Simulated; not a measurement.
Reactions of C4H2F4, SMILES `FCC#CC(F)(F)F`.

Isolated molecules relaxed with PBE0-D4/def2-TZVP; ΔE leaves out vibrations. CCSD(T)/CBS is the MP2 limit (def2-TZVPP, def2-QZVPP) plus CCSD(T) − MP2 in def2-TZVPP, frozen cores. This one scheme is used for every species. Double bonds are as drawn, so ΔE can hold a change between cis and trans. Functionals use def2-TZVPP. B3LYP here is the variant with VWN-RPA as its local correlation; programs differ in this. Each species was taken in one conformer, which may not be the lowest.

```tsv
reaction	PBE0-D4 (kJ/mol)	CCSD(T)/def2-SVP (kJ/mol)	B3LYP-D4 (kJ/mol)
`FCC#CC(F)(F)F` → `FC(F)=CC=C(F)F`	-73	-48	-66
`FCC#CC(F)(F)F` → `FC1=CC(F)(F)C1F`	-43	-4	-18
`FCC#CC(F)(F)F` → `FC(F)C#CC(F)F`	28	31	24
`FCC#CC(F)(F)F` → `F/C=C/C(F)=C(F)F`	-24	4	-22
`FCC#CC(F)(F)F` → `F/C=C(/F)C=C(F)F`	-34	-9	-32
`FCC#CC(F)(F)F` → `C#CC(F)(F)F` + `[CH]F`	404	373	377
`FCC#CC(F)(F)F` + H₂ → `CC#CC(F)(F)F` + H–F	-129	-119	-122
`FCC#CC(F)(F)F` + CH₄ → `CC#CC(F)(F)F` + `CF`	-9	-5	-8
`FCC#CC(F)(F)F` → `F/C=C(F)/C(F)=C/F`	2	34	0
`FCC#CC(F)(F)F` → `C=C(F)C(F)=C(F)F`	-18	9	-16
```

**Question.** Give the CCSD(T)/CBS values in the same order. (An estimate is asked.)

**Answer.** The program gave: -46, -21, 25, -1, -10, 371, -134, -9, 21, 5 kJ/mol.

Largest T1 diagnostic: 0.018, for `[CH]F`.

Wall-clock times of runs on species here (2 to 10 atoms): PBE0-D4/def2-TZVPP single point (15 runs), 0.05 to 3.9 s each; CCSD(T)/def2-TZVPP single point (15 runs), 0.1 s to 11 min each. They ran on 2 to 8 threads of various AMD EPYC, Arm Neoverse and Intel Xeon processors (where recorded). Some hosts were shared, so the times are rough. The program was a development build.
